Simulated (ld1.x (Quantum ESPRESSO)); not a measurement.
## Before and after: TM potential for polonium

polonium (Po), norm-conserving Troullier–Martins (Kleinman–Bylander form), made with ld1.x (Quantum ESPRESSO) 7.5 (PBEsol, scalar-relativistic). Core [Xe] 4f14 5d10, reference 6s2 6p3.5 (charge +0.5). Waves: 6s (bound): rc 1.90 bohr; 6d channel at -0.1 Ry: rc 2.50 bohr; 6p (bound): rc 2.35 bohr. Local part: the p channel. Core correction: none.

Change: wave 6p (bound): rc 2.35 bohr becomes 6p (bound): rc 3.44 bohr.

Cutoffs: the cutoffs (Ry, on a coarse ladder) from which the occupation-weighted sum of valence levels, in a spherical-Bessel basis at the reference potential, stays within 10 and 1 mRy of its value at 400 Ry; they do not see the model core or the augmentation charge, which bear on the density cutoff. Errors are all-electron minus pseudo energies relative to the spin-unpolarised reference configuration.

Task: What does the change do?

Result: The potential gets neither clearly harder nor softer (30 Ry and 50 Ry → 30 Ry and 50 Ry); the s channel sets the loose cutoff, while the largest relative change is in p, which becomes softer; the s channel binds one level more than in the base; of the 7 tests that both files solve, the error grows in 5 and shrinks in 2 by more than 15 % and 0.3 meV (median size 4.3 → 19.3 meV); neither file shows a bound ghost.

```csv
quantity,base,changed
"cutoff, loose",30 Ry,30 Ry
"cutoff, tight",50 Ry,50 Ry
loose cutoff by channel (10 mRy a level),"s 25 Ry, p 10 Ry","s 25 Ry, p 6 Ry"
bound ghosts,none,none
"error for 6s2 6p4, meV [ΔE -3.70 eV]",+1.2,+2.8
"error for 6s2 6p3, meV [ΔE 5.55 eV]",-3.6,-2.3
"error for 6s2 6p2, meV [ΔE 22.60 eV]",-23,-19
"error for 6s1 6p5, meV [ΔE 7.79 eV]",+4.3,+24
"error for 6s0 6p6, meV [ΔE 19.61 eV]",+26,+109
"error for 6s2 6p0, meV [ΔE 82.78 eV]",-64,-240
"error for 6s2 6p4.3, meV [ΔE -5.09 eV]",+1.2,+5.3
```

Of two timed runs behind this, the shorter took 4.3 s of wall time and the longer 6.5 s, on one thread (processor not recorded).
